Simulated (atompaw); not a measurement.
# What one change does to a pseudopotential (Np, PAW (atompaw))

neptunium (Np), PAW, made with atompaw 4.2.0.5 (PBE, scalar-relativistic). Core [Xe] 4f14 5d10, reference 5f4 6s2 6p6 6d1 7s2 7p0. Waves: 6s (bound): rc 1.85 bohr; 7s (bound): rc 3.00 bohr; 6p (bound): rc 2.55 bohr; 7p (bound, empty): rc 3.00 bohr; 6d (bound): rc 3.00 bohr; 6d channel at 2.75 Ry: rc 3.00 bohr; 5f (bound): rc 3.00 bohr; 5f channel at 4.95 Ry: rc 3.00 bohr. Local part: troulliermartins scheme with l = 4 at 1 Ry, radius 2.50 bohr. Core correction: smooth core density matched at 1.75 bohr. Augmentation charge: besselshape compensation charge, radius 2.70 bohr; PAW radius 3.00 bohr; waves and projectors: custom polynom vanderbiltortho.

All-electron outer shells of the reference configuration (PBE, scalar-relativistic, ld1.x):

```json
{"shell": "5p", "level (eV)": "-217.36", "outermost node (bohr)": "0.40", "outermost maximum (bohr)": "0.69"}
{"shell": "5d", "level (eV)": "-104.66", "outermost node (bohr)": "0.42", "outermost maximum (bohr)": "0.78"}
{"shell": "6s", "level (eV)": "-49.96", "outermost node (bohr)": "0.76", "outermost maximum (bohr)": "1.32"}
{"shell": "6p", "level (eV)": "-23.99", "outermost node (bohr)": "0.87", "outermost maximum (bohr)": "1.58"}
{"shell": "7s", "level (eV)": "-4.30", "outermost node (bohr)": "1.71", "outermost maximum (bohr)": "3.42"}
{"shell": "5f", "level (eV)": "-4.27", "outermost node (bohr)": "0.43", "outermost maximum (bohr)": "1.02"}
{"shell": "6d", "level (eV)": "-2.26", "outermost node (bohr)": "1.05", "outermost maximum (bohr)": "2.35"}
{"shell": "7p", "level (eV)": "-1.14", "outermost node (bohr)": "2.17", "outermost maximum (bohr)": "4.92"}
```

Change: reference 5f4 6s2 6p6 6d0 7s0 7p0.

Cutoffs: the cutoffs (Ry, on a coarse ladder) from which the occupation-weighted sum of valence levels, in a spherical-Bessel basis at the reference potential, stays within 10 and 1 mRy of its value at 400 Ry; they do not see the model core or the augmentation charge, which bear on the density cutoff.

Q: What does the change do?

A: The potential gets neither clearly harder nor softer (18 Ry and 25 Ry → 18 Ry and 25 Ry); the range in which the s phases agree narrows (upper end 1.0 → -0.7); the range in which the p phases agree narrows (upper end 0.9 → -0.4); neither file shows a bound ghost.

| quantity | base | changed |
| --- | --- | --- |
| cutoff, loose | 18 Ry | 18 Ry |
| cutoff, tight | 25 Ry | 25 Ry |
| bound ghosts | none | none |
| s: phases at 3.02 bohr within 0.05 rad from the reference energy up to (Ry; the scan ends near 5) | 1.0 | -0.7 |
| p: phases at 3.02 bohr within 0.05 rad from the reference energy up to (Ry; the scan ends near 5) | 0.9 | -0.4 |
| d: phases at 3.02 bohr within 0.05 rad from the reference energy up to (Ry; the scan ends near 5) | to the end of the scan | to the end of the scan |
| f: phases at 3.02 bohr within 0.05 rad from the reference energy up to (Ry; the scan ends near 5) | -0.1 | -1.8 |
| lowest overlap eigenvalue by channel | s 0.52, p 0.71, d 0.88, f 1.00 | s 0.47, p 0.69, d 0.81, f 1.00 |

 The cutoffs see the waves, projectors and local potential, not the compensation charge or the core.

Time and hardware: of two timed runs behind this, the shorter took 8.7 s of wall time and the longer 11 s, on one thread (processor not recorded).
